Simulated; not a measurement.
Lr, 103 electrons, occupied as [Hg] 5f14 6p5.5 7s2 7p1.5 (fractional occupations, a model configuration).

All-electron calculation, Dirac Kohn-Sham, PBE, spin-unpolarised, spherical densities, finite nucleus; open shells fill j = l - 1/2 first; Fermi nuclear charge, rms radius 5.95 fm (estimated from 0.836 A^(1/3) + 0.57 fm). Program: a radial shooting solver on a logarithmic mesh with Libxc functionals.

Energy parts (hartree):
part                        energy
total                  -37726.0116
kinetic                 49650.2687
electron-nucleus      -100596.7217
Hartree                 13814.6525
exchange-correlation     -594.2111

Orbitals (lengths in bohr, moments of r in powers of bohr; r(90%) holds 90 % of the orbital's charge):
orbital,occ.,eigenvalue (hartree),<r>,r(90%)
1s1/2,2,-5632.041,0.01143,0.0215
2s1/2,2,-1100.370,0.04704,0.0753
2p1/2,2,-1067.388,0.03733,0.0643
2p3/2,4,-816.3869,0.04918,0.0801
3s1/2,2,-287.4543,0.1234,0.183
3p1/2,2,-271.8563,0.1149,0.175
3p3/2,4,-212.3443,0.1361,0.204
3d3/2,4,-187.8519,0.1165,0.181
3d5/2,6,-176.6975,0.1225,0.189
4s1/2,2,-77.92866,0.2656,0.381
4p1/2,2,-70.55385,0.2620,0.380
4p3/2,4,-54.18618,0.3018,0.435
4d3/2,4,-42.59007,0.2947,0.435
4d5/2,6,-39.73803,0.3059,0.451
4f5/2,6,-24.45884,0.2873,0.440
4f7/2,8,-23.65277,0.2926,0.447
5s1/2,2,-18.33212,0.5361,0.756
5p1/2,2,-15.21747,0.5501,0.781
5p3/2,4,-10.87250,0.6331,0.899
5d3/2,4,-6.32308,0.6869,0.996
5d5/2,6,-5.68736,0.7148,1.04
6s1/2,2,-2.74058,1.173,1.67
6p1/2,2,-1.78547,1.296,1.87
6p3/2,3.5,-1.09671,1.570,2.28
5f5/2,6,-0.64047,0.9699,1.53
5f7/2,8,-0.54235,1.003,1.59
7s1/2,2,-0.25377,3.252,4.75
7p1/2,1.5,-0.10602,4.219,6.33
7p3/2,0,-0.06098,5.284,7.98

The highest occupied level is 7p1/2 at -2.885 eV. The density falls to 0.001 e/bohr^3 at r = 5.30 bohr. The electron density at the nucleus is 1.574e+07 e/bohr^3. Summed over all electrons, <r^2> = 100.0 bohr^2, which gives a Langevin (diamagnetic) susceptibility term of -79.2 x 10^-6 cm^3/mol.

The run behind this took 0.23 s of wall time on one thread (processor not recorded).
